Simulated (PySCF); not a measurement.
Species: C7H9N.
Numbering: `[CH2:1]=[CH:2]/[CH:3]=[C:4](\[CH:5]=[CH2:6])[N:7]=[CH2:8]` (hydrogens: H9, H10 on C1; H11 on C2; H12 on C3; H13 on C5; H14, H15 on C6; H16, H17 on C8)

Computed with PySCF at B3LYP/def2-SVPD, non-relativistic, on one gas-phase PBE0-D3(BJ)/def2-SVP geometry that isn't relaxed in the solvent. The solvent is an IEF-PCM continuum (Bondi radii, 1.10 Å for H, scaled by 1.2). Specific hydrogen bonds and non-electrostatic terms are outside this model.

Gas phase at B3LYP/def2-SVPD: HOMO -5.91 eV, LUMO -1.82 eV, dipole 1.25 D.

Question: What does the continuum do to the energy, the frontier levels and the dipole at B3LYP/def2-SVPD in chloroform and methanol?

Answer: 
```tsv
solvent	ε	E(solvent) − E(gas) (kJ/mol)	polarisation term (kJ/mol)	distortion of the solute (kJ/mol)	HOMO (eV)	LUMO (eV)	dipole (D)
chloroform	4.711	-13.12	-14.78	1.66	-5.91	-1.79	1.66
methanol	32.61	-18.90	-22.54	3.64	-5.93	-1.81	1.89
```

Polarisation term: ½ Σ q·V over the induced surface charges. Distortion: the rise of the solute's own energy as its density leaves the gas-phase optimum. From chloroform to methanol the lowering changes by a factor 1.44, Onsager's factor (ε − 1)/(2ε + 1) by 1.34 and ε itself by 6.9.

Question: Which radius a makes the point-dipole formula ΔE = −[(ε − 1)/(2ε + 1)]·μ²/a³ give the value in methanol, with the gas-phase dipole?

Answer: μ = 0.491 au and |ΔE| = 0.00720 Eh give a = 1.33 Å; the farthest nucleus lies 4.09 Å from the centroid of the nuclei, so such a sphere wouldn't even hold the nuclei. The formula assumes a rigid point dipole at the centre of a sphere.

Question: How does the static polarisability (B3LYP/def2-SVPD, frozen core, with the continuum's full static response) change?

Answer: 
```
    medium  isotropic (au)  principal values (au)  ⟨r²⟩ of the electrons (bohr²)
       gas           113.3     60.9, 103.4, 175.6                         1212.4
chloroform           147.6     76.2, 128.8, 237.9                         1211.3
  methanol           163.6     85.8, 139.8, 265.1                         1210.9
```

The isotropic value in methanol is 1.44 times the gas-phase one; no cavity-field correction is applied. ⟨r²⟩ is taken about the centre of nuclear charge.

The run took 48 s of wall time on Arm Neoverse V1, one thread, shared host. This is the whole response run at B3LYP/def2-SVPD in methanol, SCF included.

Shape of the structure used: `[CH2:1]=[CH:2]/[CH:3]=[C:4](\[CH:5]=[CH2:6])[N:7]=[CH2:8]`: C1–C2–C3–C4 179°, C3–C4–C5–C6 -175°, C3–C4–N7–C8 -51°.
